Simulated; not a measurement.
Removal energies from the darmstadtium ion Ds6+, [Rn] 5f14 6d4, by Delta-SCF beside the eigenvalue of the level emptied. Method: scalar-relativistic Kohn-Sham, PBEsol, spin-polarised, spherical densities, finite nucleus; Fermi nuclear charge, rms radius of each element as measured or else 0.836 A^(1/3) + 0.57 fm; computed with a radial shooting solver on a logarithmic mesh with Libxc functionals. Open shells are filled with parallel spins first.

removed from,final configuration,Delta-SCF (eV),-eigenvalue (eV)
6d,[Rn] 5f14 6d3,83.365,76.444
6p,[Hg] 5f14 6p5 6d4,134.61,126.43
5f,[Rn] 5f13 6d4,144.30,132.73
6s,[Xe] 4f14 5d10 5f14 6s1 6p6 6d4,203.76,194.27

Run times: 5 timed runs behind this needed 0.37 to 0.41 s of wall time each (median 0.4 s), on one thread (processor not recorded).
